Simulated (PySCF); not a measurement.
Delta-SCF ions had no search for a lower state. 

Cartesian coordinates (Å):
```xyz
12

Si    -2.0465     0.4312     0.5928
O     -1.2092    -0.3172    -0.5948
Si     0.2862    -0.7653    -1.0998
Si     1.9734     0.1655     0.2400
H     -1.1086     1.1669     1.4842
H     -3.0022     1.3869    -0.0178
H     -2.7910    -0.5747     1.3912
H      0.4582    -0.3254    -2.5103
H      0.3829    -2.2501    -1.0646
H      1.9257     1.6524     0.2064
H      3.2962    -0.2818    -0.2770
H      1.8392    -0.2815     1.6532
```
Charge 0, multiplicity 1.

**Question.** Estimate the total energy, S1 oscillator strength and vertical ionisation energy (Delta-SCF) that M06-2X/def2-TZVP // PBE0-D3(BJ)/def2-TZVP (PySCF) returns for this input.

**Answer.** 
```yaml
total_energy: -948.5371 Ha
S1 oscillator strength: 0.021
vertical ionisation energy (Delta-SCF): 10.05 eV
```
